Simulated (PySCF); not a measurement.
## Magnetic susceptibility: `[Si]1(C=C)(F)OC(=O)C(=O)O1`, C₄H₃FO₄Si

Geometry:
```csv
atom,x (Å),y (Å),z (Å)
C1,-2.148,-0.040,0.969
C2,-1.666,-0.805,-0.004
Si3,0.018,-0.631,-0.781
F4,0.230,-1.509,-2.096
O5,1.299,-0.921,0.223
C6,2.106,0.141,0.379
O7,3.067,0.159,1.076
C8,1.574,1.313,-0.476
O9,2.052,2.397,-0.554
O10,0.465,0.923,-1.123
H11,-3.136,-0.194,1.371
H12,-1.581,0.768,1.401
H13,-2.283,-1.599,-0.402
```

The calculation used GIAO PBE0/pcSseg-1 magnetisability, rotational g tensor and spin-rotation constants, non-relativistic, gas phase in PySCF. Geometry: GFN2-xTB.

(1) What are the magnetisability and the molar susceptibility?

(2) Split it along the inertial axes a, b, c into diamagnetic and paramagnetic parts about the centre of mass, with the quadrupole moment.

(3) And the rotational g tensor?

Answers

(1) Isotropic -1104 × 10⁻³⁰ J/T², or -66.5 × 10⁻⁶ cm³/mol; principal values -1255, -1114, -944 × 10⁻³⁰ J/T², anisotropy 270 × 10⁻³⁰ J/T² (root of half the summed squared differences of the principal values). The susceptibility is in cgs units.

(2) 
| axis | χ (10⁻⁶ cm³/mol) | diamagnetic (10⁻⁶ cm³/mol) | paramagnetic (10⁻⁶ cm³/mol) | summed x² of all electrons (Å²) | quadrupole Θ (D Å) |
| --- | --- | --- | --- | --- | --- |
| a | -58.2 | -744.2 | 686.0 | 240.9 | -0.36 |
| b | -73.0 | -1359.5 | 1286.5 | 95.9 | +8.53 |
| c | -68.4 | -1429.1 | 1360.7 | 79.5 | -8.17 |

Anisotropies 2χaa − χbb − χcc = +24.9 and 2χbb − χaa − χcc = -19.4 × 10⁻⁶ cm³/mol. Θ is traceless in Buckingham's convention.

(3) 
```
axis  rotational constant (GHz)        g  nuclear part  electronic part
   a                     1.7601  -0.0459        0.5213          -0.5672
   b                     0.8977  -0.0194        0.5232          -0.5425
   c                     0.8548  -0.0164        0.5301          -0.5464
```
Asymmetric top; isotopes 12C, 19F, 1H, 16O, 28Si; no vibrational averaging.

Timing: the PySCF run behind this (13 atoms in its input) took 36 s of wall time on one thread of Intel Xeon Platinum 8375C, with a peak memory of 0.85 GiB. The host was shared with other jobs.
